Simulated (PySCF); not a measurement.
C4H3F3OSi.
Structure used (GFN2-xTB), in Å, numbered top down from 1:
```
atom  x, y, z in Å
C1     2.5233   -0.1969   -1.0779
C2     1.7937    0.0721   -0.1594
Si3    0.6483    0.4708    1.2287
C4    -1.0126    0.9117    0.3472
O5    -1.5867    1.9611    0.4336
C6    -1.6103   -0.2167   -0.5259
F7    -2.8669   -0.0030   -0.9142
F8    -0.8725   -0.4023   -1.6325
F9    -1.5937   -1.3824    0.1469
H10    3.1597   -0.4314   -1.8826
H11    0.3880   -0.7009    2.0634
H12    1.0309    1.6818    1.9466
```

Vertical excitations from PySCF (density fitting, frozen core in the response, grid level 2 and gas phase unless stated; continuum runs use non-equilibrium linear response for the excitations) on a GFN2-xTB geometry. Reference run:

```
                              settings    S1, eV (f)    S2, eV (f)    S3, eV (f)    S4, eV (f)    S5, eV (f)    S6, eV (f)  T1, eV (Tamm–Dancoff)  mean α (au)
PBE0/def2-SVPD, full TDDFT, 8 singlets  3.35 (0.002)  5.26 (0.001)  5.51 (0.014)  5.95 (0.003)  6.15 (0.044)  6.34 (0.003)                   2.61         76.1
```

What do these settings give: B3LYP/STO-3G, energy threshold 1e-07 Eh, start guess atom, full TDDFT, 6 singlets?

```json
{"settings": "B3LYP/STO-3G, energy threshold 1e-07 Eh, start guess atom, full TDDFT, 6 singlets", "S1, eV (f)": "3.26 (0.000)", "S2, eV (f)": "6.26 (0.001)", "S3, eV (f)": "6.47 (0.002)", "S4, eV (f)": "6.49 (0.004)", "S5, eV (f)": "6.66 (0.003)", "S6, eV (f)": "6.75 (0.004)", "T1, eV (Tamm–Dancoff)": "–", "mean α (au)": "35.5"}
```

S1 moves by -0.09 eV; functional and basis change together, so the shift can't be laid on one. States are counted by energy in each run and needn't keep their character from row to row.

Give the leading configurations of S1 (H = HOMO, L = LUMO) and the HOMO–LUMO gap of each run.

```
                                                                         settings  S1 configurations (weight)  S1 (eV)  orbital gap (eV)  S1 − gap (eV)
                                           PBE0/def2-SVPD, full TDDFT, 8 singlets                    H→L 0.94     3.35              5.46          -2.11
B3LYP/STO-3G, energy threshold 1e-07 Eh, start guess atom, full TDDFT, 6 singlets                    H→L 0.98     3.26              5.10          -1.84
```

One conformer stands for the species.

Wall times with 12 atoms in the input: TDDFT B3LYP/STO-3G, 4.2 s on one thread of Arm Neoverse V2; TDDFT PBE0/def2-SVPD, 2 min on one thread of Intel Xeon at 2.5 GHz. This isn't a like-for-like benchmark. The hosts were shared, so the times are rough.
